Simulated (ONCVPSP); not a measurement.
## How hard is this rhenium ONCV potential?

* Element: Re (Z = 75)
* Generator: ONCVPSP 4.0.1
* Type: optimised norm-conserving Vanderbilt (ONCV)
* Functional: PBE
* Relativity: fully relativistic
* Frozen core: [Kr] 4d10
* Valence charge: 29
* Reference configuration: 4f14 5s2 5p6 5d5 6s1.75 6p0.25
* Partial waves: 5s+6s: rc 1.60 bohr, ncon 3, nbas 7, qcut 8.1 1/bohr, 2 projectors; 5p+6p: rc 1.70 bohr, ncon 3, nbas 6, qcut 6.6 1/bohr, 2 projectors; 5d: rc 1.55 bohr, ncon 5, nbas 8, qcut 6.7 1/bohr, 3 projectors, debl 2.2 Ha; 4f: rc 1.10 bohr, ncon 4, nbas 9, qcut 15.5 1/bohr, 3 projectors, debl 2.5 Ha
* Local potential: polynomial inside 0.80 bohr (lpopt 5, dvloc0 3 Ha)
* Core correction: polynomial model core, fcfact 0.35

Open shells are filled in proportion to 2j + 1.

Problem. For each optimised wave give the share of its norm inside rc, the residual kinetic energy above qcut (Ha) and the cutoffs (Ha) for errors of 10, 1, 0.1 and 0.01 mHa per electron.

Solution.

```csv
wave,norm inside rc,residual KE,10 mHa,1 mHa,0.1 mHa,0.01 mHa
5s,0.936,1.3e-06,18.0,22.9,26.7,29.8
6s,0.056,6.5e-07,14.5,20.9,25.5,29.1
5p j=3/2,0.865,1.7e-05,8.7,10.9,17.1,36.4
6p j=3/2,0.021,4.6e-06,5.8,8.6,11.5,20.0
5p j=1/2,0.916,4.2e-06,10.8,13.7,16.1,18.2
6p j=1/2,0.027,4.3e-06,7.4,10.6,13.2,17.1
5d j=5/2,0.376,1.3e-04,11.2,14.7,25.9,82.9
d projector 2 j=5/2,0.090,9.0e-05,11.9,15.6,20.7,112.3
d projector 3 j=5/2,0.063,9.3e-04,13.8,20.8,79.5,135.1
5d j=3/2,0.412,1.2e-04,12.0,15.7,26.3,84.7
d projector 2 j=3/2,0.088,5.7e-05,12.6,16.2,20.1,105.4
d projector 3 j=3/2,0.064,5.5e-04,14.3,19.5,78.1,136.9
4f j=7/2,0.943,4.1e-05,96.4,107.5,116.4,258.5
f projector 2 j=7/2,0.023,1.3e-05,81.7,98.3,110.7,124.0
f projector 3 j=7/2,0.077,1.3e-04,95.7,110.2,122.6,198.2
4f j=5/2,0.947,4.3e-05,96.6,107.6,116.5,263.6
f projector 2 j=5/2,0.023,1.4e-05,81.8,98.5,110.9,125.0
f projector 3 j=5/2,0.079,1.4e-04,96.0,110.5,123.1,201.1
```

The occupied waves need 108 Ha and 117 Ha for 1 and 0.1 mHa. Note: ghosts flagged at negative energy: s at -220.6 eV; GHOST(+) flagged for p3/2 at 75.9 eV, p1/2 at 108.8 eV. A true bound ghost makes a file unfit for plane-wave use. 1 of 4 tests not solved or not reliable.

The ONCVPSP run behind this took 12 s of wall time on one thread (processor not recorded).
